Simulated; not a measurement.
Reaction (ligand exchange at the Si–O bond): `C[SiH](O)Br` + `BO` → `BO[SiH](C)Br` + H₂O

Calculated with an electronic-structure code (gas phase, PBE0-D4/def2-TZVP geometries, no zero-point term in ΔE). CCSD(T)/CBS is the MP2 limit (def2-TZVPP, def2-QZVPP) plus CCSD(T) − MP2 in def2-TZVPP, frozen cores. This one scheme is used for every species. DFT in def2-TZVPP. B3LYP here is the variant with VWN-RPA as its local correlation; programs differ in this. For Br outer-core shells are correlated without core-valence functions, which leaves a few kJ/mol of doubt a bond. Scalar relativity is left out up to krypton. Each species was taken in one conformer, which may not be the lowest.

```
             level  ΔE (kJ/mol)  difference from CCSD(T)/CBS
            PBE-D4         10.9                          7.7
         r2SCAN-D4          9.8                          6.6
           PBE0-D4          8.4                          5.2
          B3LYP-D4          6.1                          2.9
           ωB97X-V          8.6                          5.4
           ωB97M-V          8.9                          5.7
               PBE         14.6                         11.4
    MP2/def2-TZVPP          6.0                          2.8
SCS-MP2/def2-TZVPP          6.6                          3.4
   CCSD/def2-TZVPP          6.3                          3.1
CCSD(T)/def2-TZVPP          6.5                          3.3
     HF/def2-QZVPP          5.7                          2.5
    MP2/def2-QZVPP          3.7                          0.5
SCS-MP2/def2-QZVPP          4.5                          1.3
     MP2/CBS(def2)          2.8                         -0.4
    CCSD/CBS(def2)          3.0                         -0.2
       CCSD(T)/CBS          3.2                            0
```

Largest T1 diagnostic among the species: 0.014.

The D4 term adds −6.0 kJ/mol with B3LYP and −3.4 kJ/mol with PBE0; it sums over pairs of atoms, weighted by their polarisabilities, and B3LYP, whose exchange is more repulsive, gets the larger term.

CCSD(T)/CBS has its own doubt, a few kJ/mol and more with outer-core shells, so smaller differences from it don't rank the levels.

Wall-clock times of runs on species here (3 to 11 atoms): PBE-D4/def2-TZVPP single point (4 runs), 0.25 to 2.3 s each on 2 to 4 threads; B3LYP-D4/def2-TZVPP single point (4 runs), 0.25 to 4.7 s each on 2 to 4 threads; wB97X-V/def2-TZVPP single point (4 runs), 0.5 to 7.5 s each on 2 to 4 threads; PBE0-D4/def2-TZVP relaxation (4 runs), 0.8 to 33 s each on 2 to 4 threads; MP2/def2-QZVPP single point (2 runs), 6 to 23 s each on 4 threads; CCSD(T)/def2-QZVPP single point (2 runs), 1.4 to 37 s each on 2 threads. They ran on AMD EPYC 9R45 or Intel Xeon Platinum 8488C (where recorded). Some hosts were shared with other jobs. The program was a development build.
